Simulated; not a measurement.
**What each rung costs, and what it gives**

Saddle point of CH$_{6}$O$_{2}$Si, singlet (CH₆O₂Si ([CH3][SiH]([OH])[OH]) → CH₄OSi ([CH3][SiH][O]) + H₂O (still joined by a long Si–O bond); bonds formed: O2–H4; bonds broken: O3–H4; bonds weakened to dative contacts: Si1–O2), PBE0-D4/def2-TZVP structure:

```
10
angstrom
Si -0.3990 -0.0477 -0.5063
O 1.3755 0.5799 -0.7418
O -0.0372 -1.1504 -1.5469
H 1.2582 -0.2374 -1.4072
H -1.1979 1.1492 -0.9009
C -0.5833 -0.3699 1.3049
H 1.4838 1.4014 -1.2361
H -0.4754 0.5504 1.8845
H 0.1544 -1.0990 1.6450
H -1.5790 -0.7764 1.5048
```

Barriers are electronic and count from the start structure reached by relaxing down the imaginary mode.

Program: an electronic-structure code. Basis: as named in each row. Cores are frozen in the correlated methods. B3LYP uses VWN-RPA correlation. Extrapolation: Hartree–Fock as exp(−7.88 √X), correlation as X^−2.97.

Times are rough, for one single point on 4 threads of a shared host (Intel Xeon).

The estimate by CCSD(T) at an estimated basis limit (MP2 extrapolated from triple and quadruple zeta, plus CCSD(T) − MP2 in triple zeta) is 2.285 eV.

```csv
method,basis,time (s),barrier (eV),method less estimate
HF,STO-3G,under 1,3.790,1.506
PBE-D4,STO-3G,under 1,1.665,-0.619
SPW92,def2-SVP,under 1,1.780,-0.504
B3LYP-D4,6-31G,under 1,2.093,-0.192
PBE-D4,def2-SVP,under 1,1.873,-0.412
PBE0-D4,def2-SVP,under 1,2.110,-0.175
SPW92,def2-TZVPP,1,1.897,-0.387
PBE-D4,def2-TZVPP,1,1.986,-0.299
BLYP-D4,def2-TZVPP,1,2.061,-0.223
BHLYP-D4,def2-TZVPP,2,2.461,0.177
PBE0-D4,def2-TZVPP,2,2.202,-0.083
B3LYP-D4,def2-TZVPP,2,2.230,-0.055
wB97M-V,def2-SVP,2,2.142,-0.142
r2SCAN-D4,def2-TZVPP,2,2.175,-0.110
CAM-B3LYP-D4,def2-TZVPP,2,2.281,-0.004
r2SCAN0-D4,def2-TZVPP,2,2.314,0.029
CCSD(T),def2-SVP,3,2.207,-0.078
B2PLYP,def2-TZVPP,3,2.233,-0.051
PBE-QIDH,def2-TZVPP,4,2.296,0.012
B97M-V,def2-TZVPP,4,2.277,-0.007
wB97M-V,def2-TZVPP,4,2.238,-0.047
wB97X-V,def2-TZVPP,4,2.280,-0.004
RPA on PBE,def2-TZVPP,5,2.233,-0.052
MP2,def2-QZVPP,13,2.229,-0.056
CCSD(T),def2-TZVPP,44,2.278,-0.006
```

All methods are single points on the PBE0-D4 structures.

No T1 diagnostic of these runs exceeds 0.015.

Labels in which every atom is bracketed show which atoms are joined, not bond orders.
